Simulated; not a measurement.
Sg3+, 103 electrons, occupied as [Hg] 5f14 6p5.5 6d3 7d0.5 (fractional occupations, a model configuration).

Method: Dirac Kohn-Sham, PBE, spin-unpolarised, spherical densities, finite nucleus; open shells fill j = l - 1/2 first; Fermi nuclear charge, rms radius 5.97 fm (estimated from 0.836 A^(1/3) + 0.57 fm); computed with a radial shooting solver on a logarithmic mesh with Libxc functionals.

Energy parts (eV):
part                       energy
total                 -1108670.21
kinetic                1495373.83
electron-nucleus      -2986639.93
Hartree                 399680.50
exchange-correlation    -17084.62

Orbitals (lengths in bohr, moments of r in powers of bohr; r(max) is where P^2 peaks; r(90%) holds 90 % of the orbital's charge):
| orbital | occ. | eigenvalue (eV) | r(90%) | r(max) | <1/r> | small-component weight |
|---|---|---|---|---|---|---|
| 1s1/2 | 2 | -165148.0 | 0.0205 | 0.006081 | 162.6 | 1.79e-01 |
| 2s1/2 | 2 | -32702.95 | 0.0718 | 0.03845 | 42.71 | 4.35e-02 |
| 2p1/2 | 2 | -31772.17 | 0.0611 | 0.02596 | 42.99 | 4.40e-02 |
| 2p3/2 | 4 | -23801.41 | 0.0775 | 0.03692 | 26.91 | 3.45e-02 |
| 3s1/2 | 2 | -8639.701 | 0.175 | 0.1098 | 15.19 | 1.52e-02 |
| 3p1/2 | 2 | -8194.282 | 0.167 | 0.1004 | 15.16 | 1.53e-02 |
| 3p3/2 | 4 | -6291.642 | 0.197 | 0.1218 | 10.88 | 1.25e-02 |
| 3d3/2 | 4 | -5593.389 | 0.175 | 0.09254 | 10.79 | 1.24e-02 |
| 3d5/2 | 6 | -5246.533 | 0.183 | 0.09793 | 10.07 | 1.17e-02 |
| 4s1/2 | 2 | -2405.140 | 0.362 | 0.2432 | 6.495 | 5.83e-03 |
| 4p1/2 | 2 | -2191.981 | 0.361 | 0.2377 | 6.403 | 5.74e-03 |
| 4p3/2 | 4 | -1662.221 | 0.418 | 0.2774 | 4.944 | 4.66e-03 |
| 4d3/2 | 4 | -1328.484 | 0.417 | 0.2636 | 4.774 | 4.44e-03 |
| 4d5/2 | 6 | -1238.179 | 0.432 | 0.2741 | 4.522 | 4.20e-03 |
| 4f5/2 | 6 | -798.8143 | 0.418 | 0.2262 | 4.298 | 3.85e-03 |
| 4f7/2 | 8 | -772.9029 | 0.426 | 0.2307 | 4.203 | 3.76e-03 |
| 5s1/2 | 2 | -606.3172 | 0.714 | 0.4890 | 2.978 | 2.12e-03 |
| 5p1/2 | 2 | -514.5020 | 0.735 | 0.4958 | 2.871 | 2.01e-03 |
| 5p3/2 | 4 | -370.1521 | 0.854 | 0.5726 | 2.304 | 1.58e-03 |
| 5d3/2 | 4 | -236.1417 | 0.936 | 0.5984 | 2.091 | 1.35e-03 |
| 5d5/2 | 6 | -215.1607 | 0.975 | 0.6214 | 1.987 | 1.26e-03 |
| 5f5/2 | 6 | -62.6805 | 1.31 | 0.6974 | 1.546 | 8.05e-04 |
| 5f7/2 | 8 | -58.9598 | 1.35 | 0.7119 | 1.503 | 7.68e-04 |
| 6s1/2 | 2 | -121.0746 | 1.53 | 1.001 | 1.270 | 5.57e-04 |
| 6p1/2 | 2 | -91.1764 | 1.68 | 1.066 | 1.153 | 4.69e-04 |
| 6p3/2 | 3.5 | -65.5598 | 2.03 | 1.271 | 0.9155 | 3.22e-04 |
| 6d3/2 | 3 | -32.7341 | 2.79 | 1.592 | 0.6748 | 1.75e-04 |
| 6d5/2 | 0 | -30.7327 | 2.93 | 1.676 | 0.6374 | 1.57e-04 |
| 7s1/2 | 0 | -31.6043 | 3.57 | 2.302 | 0.5077 | 1.08e-04 |
| 7p1/2 | 0 | -24.5935 | 4.13 | 2.627 | 0.4386 | 8.20e-05 |
| 7p3/2 | 0 | -20.6608 | 4.81 | 3.121 | 0.3705 | 6.25e-05 |
| 7d3/2 | 0.5 | -13.2252 | 6.54 | 4.355 | 0.2758 | 3.82e-05 |
| 7d5/2 | 0 | -12.8422 | 6.73 | 4.508 | 0.2683 | 3.67e-05 |

The highest occupied level is 7d3/2 at -13.225 eV. The configuration is held as typed, so some empty levels lie below it. The electron density at the nucleus is 2.052e+07 e/bohr^3.

Time and hardware: the calculation behind this took 0.46 s (wall time) on one thread (processor not recorded).
